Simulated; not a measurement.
Q: Neutral livermorium, 116 electrons, occupied as [Rn] 5f14 6d9.75 7s2 7p4 7d0.25 (fractional occupations, a model configuration). All-electron calculation, non-relativistic Kohn-Sham, TPSS, spin-polarised, spherical densities, point nucleus; open shells are filled with parallel spins first (spin-orbit coupling, left out, can overturn this in heavy ions); meta-GGA in the generalised Kohn-Sham scheme; relativity is left out, which matters for an element this heavy. Program: a radial shooting solver on a logarithmic mesh with Libxc functionals. Some entries of the table are withheld. Estimate them.

orbital,occ.,eigenvalue (eV),r(max) (bohr),<r> (bohr)
1s up,1,-162634.5,0.008648,0.01301
1s down,1,-162634.4,0.008648,0.01301
2s up,1,-29584.32,0.04650,0.05402
2s down,1,-29584.29,0.04650,0.05402
2p up,3,-28831.09,0.03590,0.04544
2p down,3,-28831.06,0.03590,0.04544
3s up,1,-8084.658,0.1239,0.1322
3s down,1,-8084.644,0.1239,0.1322
3p up,3,-7698.264,0.1156,0.1247
3p down,3,-7698.246,0.1156,0.1247
3d up,5,-6978.246,0.08930,0.1071
3d down,5,-6978.223,0.08930,0.1071
4s up,1,-2344.630,0.2624,0.2711
4s down,1,-2344.611,0.2624,0.2711
4p up,3,-2152.117,0.2577,0.2678
4p down,3,-2152.094,0.2577,0.2678
4d up,5,-1790.619,0.2436,0.2585
4d down,5,-1790.591,0.2436,0.2585
4f up,7,-1280.787,0.1987,0.2367
4f down,7,-1280.759,0.1987,0.2367
5s up,1,-609.1198,0.5093,0.5244
5s down,1,-609.0807,0.5093,0.5244
5p up,3,-522.9265,0.5156,0.5349
5p down,3,-522.8849,0.5156,0.5349
5d up,5,-365.5117,0.5281,0.5588
5d down,5,-365.4611,0.5281,0.5587
5f up,7,-160.7279,0.5504,0.6161
5f down,7,-160.6492,0.5504,0.6160
6s up,1,-116.9806,1.003,1.064
6s down,1,-116.7258,1.003,1.063
6p up,3,-86.4037,(1),1.135
6p down,3,-86.1377,(2),1.134
6d up,5,-36.1774,1.195,1.358
6d down,4.75,-35.8293,1.194,1.353
7s up,1,-13.6597,2.274,(3)
7s down,1,-12.4342,2.254,(4)
7p up,3,(5),2.604,3.040
7p down,1,(6),2.613,3.089
7d up,0.25,-0.2015,5.442,12.41

A: 
(1) 6p up r(max) (bohr): 1.054
(2) 6p down r(max) (bohr): 1.054
(3) 7s up <r> (bohr): 2.566
(4) 7s down <r> (bohr): 2.558
(5) 7p up eigenvalue (eV): -7.1179
(6) 7p down eigenvalue (eV): -5.8985

The run behind this needed 0.32 s (wall time) on one thread (processor not recorded).
